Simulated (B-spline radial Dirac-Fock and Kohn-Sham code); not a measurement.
**Characteristic X-ray lines: Es³⁺**

System: einsteinium as Es³⁺, configuration 1s2 2s2 2p6 3s2 3p6 3d10 4s2 4p6 4d10 4f14 5s2 5p6 5d10 5f9 6s2 6p6 6d1 (an excited configuration).

Level of theory: ΔSCF Dirac-Fock with Breit, self-energy and vacuum polarisation, finite nucleus, configuration average; a radial atomic solver. A line energy is the difference of two single-hole energies; the list is a selection of electric-dipole transitions between resolved j subshells. Electron correlation is not included.

```tsv
line	energy (eV)	wavelength (Å)
Kβ2' (K-N3)	137051.3	0.090466
Kβ2'' (K-N2)	136697.8	0.090699
Kβ1 (K-M3)	133121.8	0.093136
Kβ3 (K-M2)	131824.5	0.094052
Kα1 (K-L3)	118009.1	0.10506
Kα2 (K-L2)	112527.7	0.11018
Lγ4 (L1-O3)	26524.2	0.46744
Lγ6 (L2-O4)	25718.3	0.48208
Lγ3 (L1-N3)	25451.6	0.48714
Lγ2 (L1-N2)	25098.0	0.49400
Lγ1 (L2-N4)	24830.4	0.49932
Lγ5 (L2-N1)	23974.9	0.51714
Lβ3 (L1-M3)	21522.1	0.57608
Lβ1 (L2-M4)	21244.5	0.58361
Lβ5 (L3-O5)	20250.5	0.61225
Lβ4 (L1-M2)	20224.8	0.61303
Lβ7 (L3-O1)	19943.8	0.62167
Lβ2 (L3-N5)	19412.2	0.63869
Lβ15 (L3-N4)	19349.1	0.64078
Lη (L2-M1)	18874.8	0.65688
Lβ6 (L3-N1)	18493.5	0.67042
Lα1 (L3-M5)	16011.4	0.77435
Lα2 (L3-M4)	15763.1	0.78655
Lℓ (L3-M1)	13393.5	0.92571
Mγ (M3-N5)	4299.5	2.8837
Mβ (M4-N6)	4054.9	3.0576
Mα1 (M5-N7)	3823.5	3.2427
Mα2 (M5-N6)	3806.6	3.2571
Mζ1 (M5-N3)	3030.8	4.0908
Mζ2 (M4-N2)	2925.6	4.2379
```

Values without a named source are computed, but for edge energies of neutral atoms, which are taken from tables.
